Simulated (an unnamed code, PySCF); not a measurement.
Gas-phase reaction R1 → P1 + P2, each structure at its B3LYP-D3(BJ)/def2-TZVP stationary point, reached from a drawn start (curvature not checked).
R1, FH5OSi (SMILES F[SiH3].O) (charge 0, multiplicity 1):
```xyz
8

Si    -0.01990    -0.05615     1.08071
F      0.08057    -0.12479     2.69350
H      1.37379    -0.03933     0.59333
H     -0.73947     1.19224     0.77034
H     -0.74750    -1.26822     0.66482
O     -0.25680     0.06900    -1.66189
H      0.11399     0.87945    -2.02764
H      0.19531    -0.65220    -2.11306
```
P1, HF (SMILES F) (charge 0, multiplicity 1, Z-matrix in Å and degrees):
```
F
H 1 0.9245
```
P2, H4OSi (SMILES O[SiH3]) (charge 0, multiplicity 1):
```xyz
6

Si    -0.4001    -0.0218     0.0071
O      1.1832    -0.4962     0.0485
H     -0.4969     1.4486    -0.1732
H     -1.0885    -0.6984    -1.1148
H     -1.0627    -0.4039     1.2740
H      1.8650     0.1717    -0.0416
```

P less R. No zero-point or thermal terms. One arrangement of each flexible species, with no search for the lowest. No counterpoise correction.

Frozen-core correlation throughout. CBS(a, b) extrapolates the correlation energy as X⁻³ and adds the Hartree–Fock energy of set b.

Run with the unnamed code (Gaussian orbitals); PySCF for the D3/D4 terms. All values are computed, each at the level named.

PBE/def2-TZVPPD gives 14.05 kcal/mol for the reaction energy.

Problem. Predict the shift from PBE, with its sign, for: PBE-D3(BJ)/def2-TZVPPD, r2SCAN/def2-TZVPPD, PBE0/def2-TZVPPD, wB97M-V/def2-TZVPPD, B2PLYP/def2-TZVPPD, MP2/CBS(aug-cc-pV(T+d)Z, aug-cc-pV(Q+d)Z), MP2/CBS(aug-cc-pV(T+d)Z, aug-cc-pV(Q+d)Z) + ΔCCSD(T)/aug-cc-pV(T+d)Z.

Solution. PBE-D3(BJ)/def2-TZVPPD 0.61; r2SCAN/def2-TZVPPD 1.18; PBE0/def2-TZVPPD -0.16; wB97M-V/def2-TZVPPD 1.22; B2PLYP/def2-TZVPPD 0.29; MP2/CBS(aug-cc-pV(T+d)Z, aug-cc-pV(Q+d)Z) 0.52; MP2/CBS(aug-cc-pV(T+d)Z, aug-cc-pV(Q+d)Z) + ΔCCSD(T)/aug-cc-pV(T+d)Z 0.91 kcal/mol. 6 of 7 lie above PBE; the widest gap is to wB97M-V/def2-TZVPPD.

The unnamed code is a first-principles code.
